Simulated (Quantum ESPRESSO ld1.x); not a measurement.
Species: the francium ion Fr80+. Configuration: [He] 2s2 2p3. Calculated with ld1.x of Quantum ESPRESSO 7.5: non-relativistic Kohn-Sham, LDA (Slater exchange, VWN5 correlation), spin-unpolarised, spherical densities, point nucleus; relativity is left out, which matters for an element this heavy.

Unscreened Slater integrals over Kohn-Sham orbitals (eV). Empty in this configuration: 3p, 3s.

integral    value
F0(3p,3p)  161.30
F2(3p,3p)  80.862
F0(3p,3s)  155.17
G1(3p,3s)  96.678
F0(3p,2p)  211.35
F2(3p,2p)  57.383
G0(3p,2p)  22.184
G2(3p,2p)  25.147
F0(3p,2s)  203.00
G1(3p,2s)  18.587
F0(3p,1s)  244.70
G1(3p,1s)  29.197
F0(3s,3s)  150.34
F0(3s,2p)  196.50
G1(3s,2p)  21.210
F0(3s,2s)  190.85
G0(3s,2s)  16.780
F0(3s,1s)  225.09
G0(3s,1s)  12.627
F0(2p,2p)  414.69
F2(2p,2p)  199.97
F0(2p,2s)  372.03
G1(2p,2s)  204.37
F0(2p,1s)  556.52
G1(2p,1s)  112.85
F0(2s,2s)  346.08
F0(2s,1s)  483.36
G0(2s,1s)  49.439
F0(1s,1s)  1469.8

Derived for the open shells (J is the average intra-shell exchange parameter used in DFT+U). 2p: J = F2/5 = 39.99 eV.

The run behind this took 1.3 s of wall time on one thread (processor not recorded).
